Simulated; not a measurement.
Reactions of `O=C=NB(F)Cl`.

Gas-phase electronic energies from the program, PBE0-D4/def2-TZVP geometries. CBS: MP2 limit from def2 TZ/QZ plus the TZ coupled-cluster correction, frozen cores. This one scheme is used for every species. DFT in def2-TZVPP. For Ge, Se outer-core shells are correlated without core-valence functions, which leaves a few kJ/mol of doubt a bond. Scalar relativity is left out up to krypton. One conformer a species, not always the lowest.

```
                                                                 reaction  ωB97M-V (kcal/mol)  CCSD/CBS(def2) (kcal/mol)  B2PLYP (kcal/mol)  HF/CBS(def2) (kcal/mol)
                `O=C=NB(F)Cl` + `COB[SiH3]` → `COBB(F)Cl` + `O=C=N[SiH3]`                 3.5                        1.9                2.8                     -0.3
    `O=C=NB(F)Cl` + `[SiH3]C[SiH2]Cl` → `FB(Cl)C[SiH3]` + `O=C=N[SiH2]Cl`                -1.5                       -2.4               -1.8                     -3.3
                           `O=C=NB(F)Cl` + H₂Se → `FB(Cl)[SeH]` + `N=C=O`                10.8                       10.1               10.9                     15.2
        `O=C=NB(F)Cl` + `O[SiH2][SiH3]` → `O[SiH2]B(F)Cl` + `O=C=N[SiH3]`                 7.0                        5.9                6.8                      4.7
                    `O=C=NB(F)Cl` + `FC[SiH3]` → `O=C=NBCl` + `FC[SiH2]F`                 1.5                       -0.2                0.6                     -0.2
                  `O=C=NB(F)Cl` + `O=C=NBCl` → `O=C=NB(Cl)Cl` + `O=C=NBF`                 0.8                        0.8                0.7                      1.6
        `O=C=NB(F)Cl` + `C[SiH](Cl)CCl` → `FB(Cl)CCl` + `C[SiH](Cl)N=C=O`                 0.5                       -0.6               -0.1                     -1.8
                    `O=C=NB(F)Cl` + `CC(F)Cl` → `CB(Cl)N=C=O` + `FC(F)Cl`                35.7                       37.4               36.6                     38.1
`O=C=NB(F)Cl` + `C[SiH](Cl)[GeH3]` → `F[B](Cl)[GeH3]` + `C[SiH](Cl)N=C=O`                 5.4                        4.4                5.3                      4.2
                                `O=C=NB(F)Cl` + NH₃ → `NB(F)Cl` + `N=C=O`                -5.2                       -5.0               -4.8                     -4.5
```

Task: Give the CCSD(T)/CBS values in the same order. (Best estimate.)

Result: The calculation gave: 2.6, -2.1, 9.3, 6.3, 0.0, 0.6, -0.2, 37.0, 4.6, -4.8 kcal/mol.

Largest T1 diagnostic: 0.018, for `N=C=O`.

Wall times of runs on species here (3 to 11 atoms): PBE0-D4/def2-TZVPP single point (27 runs), 0.46 to 8.1 s each on 2 to 4 threads; B97M-V/def2-TZVPP single point (25 runs), 1.2 to 16 s each on 2 to 4 threads; wB97M-V/def2-TZVPP single point (27 runs), 1.8 to 21 s each on 2 to 4 threads; PBE0-D4/def2-TZVP relaxation (27 runs), 2.4 s to 2.7 min each on 2 to 4 threads; CCSD(T)/def2-TZVPP single point (27 runs), 1.4 s to 3.8 min each on 2 to 4 threads, plus one NVIDIA H100 GPU for 4 of the runs; PBE0-D4/def2-TZVP vibrational analysis (25 runs), 4.5 s to 3.5 min each on 2 to 4 threads. They ran on various AMD EPYC, Arm Neoverse and Intel Xeon processors (where recorded). Some hosts and some GPUs were shared, and the program was a development build.
